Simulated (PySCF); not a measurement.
Atom-mapped SMILES (the numbers label the heavy atoms): `[CH2:1]=[CH:2][c:3]1[cH:4][cH:5][cH:6][cH:7][n:8]1` (H(Xn): hydrogen on atom n). Ha(C1) is cis to C3; Hb(C1) is trans to C3.

Geometry: PBE0-D3(BJ)/def2-TZVP; GIAO absolute shieldings from PySCF, gas phase, non-relativistic, averaged over equivalent atoms.

At KT3/pcSseg-2 (386 basis functions):
| atoms | σ (ppm) |
| --- | --- |
| C3 | 29.5 |
| C7 | 35.1 |
| C2 | 46.1 |
| C5 | 50.1 |
| C4 | 62.0 |
| C6 | 63.6 |
| C1 | 65.1 |
| N8 | -57.7 |
| H(C7) | 22.98 |
| H(C5) | 24.10 |
| Ha(C1) | 24.61 |
| H(C6) | 24.67 |
| H(C4) | 24.70 |
| H(C2) | 24.82 |
| Hb(C1) | 26.18 |

Question: Predict the values at wB97X-D/pcSseg-2 on the same geometry.

Answer: 
| atoms | σ at wB97X-D/pcSseg-2 | change |
| --- | --- | --- |
| C3 | 17.6 | -11.9 |
| C7 | 23.8 | -11.3 |
| C2 | 37.4 | -8.7 |
| C5 | 38.1 | -12.0 |
| C4 | 53.4 | -8.6 |
| C6 | 54.5 | -9.1 |
| C1 | 54.2 | -10.9 |
| N8 | -85.6 | -27.9 |
| H(C7) | 22.67 | -0.31 |
| H(C5) | 23.74 | -0.36 |
| Ha(C1) | 24.23 | -0.38 |
| H(C6) | 24.29 | -0.38 |
| H(C4) | 24.36 | -0.34 |
| H(C2) | 24.57 | -0.25 |
| Hb(C1) | 25.79 | -0.39 |

The largest change is at N8 (pyridine-type ring nitrogen). Cost: 386 basis functions. The order of the carbon signals changes between the two levels.

Wall times with 15 atoms in the input: wB97X-D/pcSseg-2 NMR shielding, 36 s; KT3/pcSseg-2 NMR shielding, 38 s. They ran on 2 threads of AMD EPYC 9B45. This isn't a like-for-like benchmark. The hosts were shared, so the times are rough.
